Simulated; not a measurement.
Reactions of `B[CH2][GeH3]`.

Computed with an electronic-structure code on PBE0-D4/def2-TZVP structures; ΔE is electronic, products minus reactants. CCSD(T)/CBS adds triple-zeta CCSD(T) − MP2 to the extrapolated MP2 energy (def2 sets, frozen cores). This one scheme is used for every species. DFT in def2-TZVPP. For Br, Ge outer-core shells are correlated without core-valence functions, which leaves a few kJ/mol of doubt a bond. Scalar relativity is left out up to krypton. Each species was taken in one conformer, which may not be the lowest.

```tsv
reaction	ωB97M-V (kJ/mol)	B2PLYP (kJ/mol)	ωB97X-V (kJ/mol)	CCSD(T)/CBS(def2) (kJ/mol)
`B[CH2][GeH3]` + `OCBCl` → `OC[B](Cl)[GeH3]` + `BC`	17	19	15	18
`B[CH2][GeH3]` + `CBr` → `[GeH3][CH2]CBr` + BH₃	71	70	67	66
`B[CH2][GeH3]` + H₂S → `BCS` + GeH₄	62	63	58	67
`B[CH2][GeH3]` + `[SiH3][GeH2][SiH2][GeH2][GeH3]` → `[GeH3][SiH2][GeH2][SiH2][GeH2][GeH3]` + `BC`	-21	-17	-23	-20
`B[CH2][GeH3]` + `BS` → `BS[CH2][GeH3]` + BH₃	81	81	77	77
`B[CH2][GeH3]` + `NBS` → `NB[S][GeH3]` + `BC`	-41	-41	-42	-38
`B[CH2][GeH3]` + `BC(C)C` → `BCC(B)C` + `[CH3][GeH3]`	-2	9	3	1
`B[CH2][GeH3]` + `C=C(N)Cl` → `N/C(Cl)=[CH]/[GeH3]` + `BC`	9	10	7	10
`B[CH2][GeH3]` + `C=C(N)O` → `C=C(N)[O][GeH3]` + `BC`	-17	-20	-21	-15
`B[CH2][GeH3]` + `NC(F)S` → `BNC(F)S` + `[CH3][GeH3]`	-117	-119	-117	-116
```

Largest T1 diagnostic: 0.015, for `BS`.

Wall times of runs on species here (3 to 20 atoms): PBE0-D4/def2-TZVPP single point (25 runs), 0.25 to 7 s each on 2 to 6 threads, plus one NVIDIA H100 GPU for 2 of the runs; PBE0-D4/def2-TZVP vibrational analysis (16 runs), 2.9 s to 5.3 min each on 2 to 4 threads. They ran on various AMD EPYC, Arm Neoverse and Intel Xeon processors (where recorded). Some hosts and some GPUs were shared, and the program was a development build.
